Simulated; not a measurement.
`BOB[SiH2][AlH2]` + `C=C(F)[SiH3]` → `BOB[SiH3]` + `C=C(F)[SiH2][AlH2]`  (redistribution)

Program: an electronic-structure code. Geometries: PBE0-D4/def2-TZVP. ΔE: electronic, gas phase. CCSD(T)/CBS adds triple-zeta CCSD(T) − MP2 to the extrapolated MP2 energy (def2 sets, frozen cores). DFT in def2-TZVPP. B3LYP here is the variant with VWN-RPA as its local correlation; programs differ in this. One conformer a species, not always the lowest.

`BOB[SiH2][AlH2]`:

```xyz
12

B    -0.465    2.192    1.663
O    -0.340    1.605    0.475
B    -0.135    0.989   -0.691
Si    1.049   -0.647   -0.802
Al   -0.389   -2.622   -0.552
H     0.285    3.082    1.943
H    -1.328    1.808    2.400
H    -0.730    1.411   -1.646
H     1.729   -0.684   -2.130
H     2.089   -0.626    0.269
H    -0.656   -3.243    0.886
H    -1.108   -3.265   -1.815
```

`C=C(F)[SiH3]`:

```xyz
9

C     1.255    0.673    0.675
C     0.606   -0.297    0.051
F     1.267   -1.438   -0.255
Si   -1.193   -0.281   -0.483
H     2.300    0.575    0.946
H     0.737    1.589    0.925
H    -1.769    1.025   -0.079
H    -1.281   -0.452   -1.956
H    -1.922   -1.394    0.176
```

`BOB[SiH3]`:

```xyz
10

B     0.626   -1.761   -1.402
O     0.388   -0.504   -0.919
B    -0.121   -0.229    0.321
Si   -0.424    1.689    0.905
H     0.386   -2.713   -0.716
H     1.072   -1.848   -2.508
H    -0.381   -1.156    1.045
H    -1.862    1.872    1.254
H    -0.050    2.697   -0.123
H     0.366    1.952    2.143
```

`C=C(F)[SiH2][AlH2]`:

Cartesian coordinates in Å:
```
C 0.822 1.556 -0.687
C 1.151 0.273 -0.732
F 2.287 -0.080 -1.380
Si 0.201 -1.171 0.019
Al -1.835 -0.410 1.165
H -0.080 1.865 -0.176
H 1.441 2.315 -1.153
H -0.111 -2.132 -1.080
H 1.122 -1.889 0.948
H -2.209 1.134 1.204
H -2.790 -1.461 1.873
```

```csv
level,ΔE (kJ/mol)
B3LYP,24.6
HF/def2-TZVPP,5.1
MP2/def2-QZVPP,13.4
HF/CBS(def2),5.2
```

**Question.** What does CCSD(T)/CBS give? (Estimate.)

**Answer.** Computed: +14.1 kJ/mol. The listed levels differ from it by 10.5, -9.0, -0.7, -8.9 kJ/mol.

Largest T1 diagnostic among the species: 0.017.

In def2-TZVPP, CCSD(T) changes the Hartree–Fock value by +7.6 kJ/mol (the triples alone add +1.8 kJ/mol) and MP2 changes it by +7.5 kJ/mol. From PBE to PBE0 (25 % exact exchange), in def2-TZVPP and without D4, ΔE moves by −8.3 kJ/mol.

CCSD(T)/CBS has its own doubt, a few kJ/mol and more with outer-core shells, so smaller differences from it don't rank the levels.

Wall-clock times of runs on species here (9 to 12 atoms): PBE0-D4/def2-TZVPP single point (4 runs), 2.3 to 3.2 s each; MP2/def2-QZVPP single point (4 runs), 15 to 22 s each; CCSD(T)/def2-TZVPP single point (4 runs), 56 s to 2.1 min each; PBE0-D4/def2-TZVP relaxation (4 runs), 22 s to 2.9 min each; PBE0-D4/def2-TZVP vibrational analysis (3 runs), 94 s to 2.3 min each. They ran on 2 to 4 threads of Arm Neoverse V1 or Arm Neoverse V2 (where recorded). Some hosts were shared, and the program was a development build.
